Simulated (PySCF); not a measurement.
Gas-phase reaction: Ge(CH₃)₄ ⇌ GeH₄ + C₄H₈ (1-butene)

Computed with PySCF and rigid-rotor harmonic-oscillator thermochemistry at 1 bar. † marks an energy on the PBE0/def2-TZVP geometry and frequencies. CCSD(T) freezes the core. All species are closed-shell singlets. Ge: all electrons, no relativistic terms. CCSD(T) isn't extrapolated to the basis-set limit.

M06-2X/def2-TZVP† gives ΔH°(298 K) = 213 kJ.

### Question
What do PBE/def2-TZVP†, r2SCAN/def2-TZVP†, CCSD(T)/def2-SVP† give?

### Answer
PBE/def2-TZVP†: 184 kJ; r2SCAN/def2-TZVP†: 197 kJ; CCSD(T)/def2-SVP†: 154 kJ. For scale, ΔH°(298 K) is 213 kJ at this level, 196 kJ at ωB97M-V/def2-TZVP†, and runs from 56 to 225 kJ over the 18 levels computed.
